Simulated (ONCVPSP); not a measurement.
# Pseudopotentials across the periodic table

Generated with ld1.x 7.5 (TM, RRKJ, ultrasoft, PAW), atompaw 4.2 or ONCVPSP 4.0.1. The cutoff is in Ry: for ld1.x and atompaw files where the sum of valence levels is converged to 10 mRy in a Bessel basis, for ONCV files where the hardest occupied wave has 1 mHa per electron of residual kinetic energy. The error is the largest all-electron minus pseudo excitation energy over each file’s own four to seven test configurations (ionisations up to +4, promotions, holes and added fractions of an electron), all of which were solved. The labels leave out finer settings (local radius, basis sizes, second energies), which also bear on the numbers. Spin-polarised tests are not counted. The rows are a selection from randomly drawn settings: files with unsolved tests, undetermined cutoffs or missed reference levels are left out.

A true bound ghost makes a file unfit for plane-wave use even where its test errors are small: the radial tests pick states by their node count and pass the ghost by.

| element | potential | cutoff (Ry) | largest error (meV) | bound ghosts |
| --- | --- | --- | --- | --- |
| P | ONCV, PBEsol, scalar-relativistic, rc 0.96/0.68 (sp), local smoothed, core correction yes, reference 2s2 2p6 3s2 3p3, qcut 9.4/20.7, projectors 2/3 | 363 | +6.2 | none |
| P | ONCV, PBE, scalar-relativistic, rc 0.95/0.70 (sp), local smoothed, core correction yes, reference 2s2 2p6 3s2 3p3, qcut 16.6/15.8, projectors 2/3 | 306 | -335 | none |
| V | ONCV, PBE, scalar-relativistic, rc 3.05/2.75/1.60 (spd), local smoothed, core correction no, reference 3d3 4s2, qcut 2.2/3.5/11.4, projectors 2/2/3 | 83 | +168 | none |
| Ga | ONCV, LDA (Perdew-Wang 92), scalar-relativistic, rc 1.80/1.40/1.10/1.40 (spdf), local d, core correction yes, reference 3d10 4s2, qcut 4/6.9/16.4/7.6, projectors 3/2/0/1 | 204 | -343 | s, p |
| Sb | ONCV, PBEsol, scalar-relativistic, rc 1.55/1.25/1.00/1.50 (spdf), local smoothed, core correction yes, reference 4s2 4p6 4d10 5s2 5p3, qcut 6.1/11.6/10/7.5, projectors 2/2/1/2 | 96 | -9.7 | none |
| Hf | ONCV, PW91, scalar-relativistic, rc 1.60/2.15/2.30 (spd), local smoothed, core correction yes, reference 5s2 5p6 5d2.5 6s1.5, qcut 6.5/7.4/8.1, projectors 2/2/3 | 34 | -280 | none |
| Th | ONCV, LDA (Perdew-Wang 92), fully relativistic, rc 1.55/2.45/3.90/4.10 (spdf), local smoothed, core correction yes, reference 6s2 6p6 6d1, qcut 3.9/5.1/3.3/2.6, projectors 2/2/3/2 | 122 | +30 | d3/2 |
| Cf | ONCV, PBE, scalar-relativistic, rc 2.25/2.55/2.00/1.65 (spdf), local smoothed, core correction no, reference 5f10 6s2 6p6 7s1.5 7p0.5, qcut 5.1/6.1/5.6/9.3, projectors 2/2/1/2 | 83 | -10 | none |

Task: Fill in the row for Cd: ONCV, PBEsol, scalar-relativistic, rc 1.40/1.50/1.25 (spd), local smoothed, core correction yes, reference 4s2 4p6 4d10 5s1.5, qcut 8.5/9/8.3, projectors 2/2/3.

Result: cutoff 71 Ry, largest error -5.4 meV, bound ghosts: none.

Time and hardware: 9 timed runs behind this needed 3.8 to 12 s of wall time each (median 4.3 s), on one thread (processor not recorded).
